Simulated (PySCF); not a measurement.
C3H9BO2 (SMILES CCOB(C)O), singlet, geometry from GFN2-xTB. Base run: PBE/6-31G, polarisability (PySCF).

PySCF was given this input:
```python
from pyscf import gto, scf, dft
from pyscf.prop import polarizability

mol = gto.Mole()
mol.atom = '''
    B     0.01002995    0.89642260    0.11906526
    C     0.37978805    2.31985217   -0.50593809
    H     0.62390906    3.04072706    0.27188315
    H    -0.45332661    2.73116563   -1.07247319
    H     1.23244966    2.24990535   -1.17243293
    O    -1.03587007    0.72331113    0.98230380
    H    -1.52463133    1.51500471    1.19836930
    O     0.77934516   -0.15563834   -0.21860818
    C     0.54674939   -1.46781915    0.25859872
    C    -0.48852136   -2.19303402   -0.59285748
    H     1.51067107   -1.98556771    0.21024333
    H     0.20842014   -1.42846118    1.29962781
    H    -0.17020973   -2.21144190   -1.63230270
    H    -0.61114404   -3.21322283   -0.23884930
    H    -1.44218532   -1.67559827   -0.52777571
'''
mol.basis = '6-31g'
mol.verbose = 4
mol.build()

mf = dft.RKS(mol)
mf.xc = 'pbe'
mf.kernel()
alpha = mf.Polarizability().polarizability()[2, 2]
print('alpha_zz =', alpha)
```

Variants of this job, named by their change:

| change | alpha_zz (bohr³) | basis functions | core-seconds (rough) |
|---|---|---|---|
| base | 42.62 | 72 | 10 |
| finite field (a.u.) = 2e-4; conv_tol = 1e-11 | 42.62 | 72 | 10 |
| finite field (a.u.) = 0.001; conv_tol = 1e-6 | 42.56 | 72 | 8 |
| finite field (a.u.) = 0.005; conv_tol = 1e-11 | 42.62 | 72 | 10 |
| functional = hf | 40.07 | 72 | 1 |
| basis = def2-SVP | 46.07 | 129 | 30 |
| basis = cc-pVDZ | ___ | 129 | 30 |
| functional = pbe0 | ___ | 72 | 10 |
| finite field (a.u.) = 0.05; conv_tol = 1e-11 | 42.96 | 72 | 10 |
| basis = 6-31+G* | 51.79 | 126 | 30 |
| basis = STO-3G | 21.61 | 39 | 8 |
| finite field (a.u.) = 0.001; conv_tol = 1e-11 | 42.62 | 72 | 10 |

Q: Complete the blanks.

A: 
- basis = cc-pVDZ, alpha_zz (bohr³): 46.86
- functional = pbe0, alpha_zz (bohr³): 41.65

Finite-field rows take the second difference of the energy in a field along z; a small field with loose convergence shows SCF noise divided by the square of the field, and a large one adds hyperpolarisability.
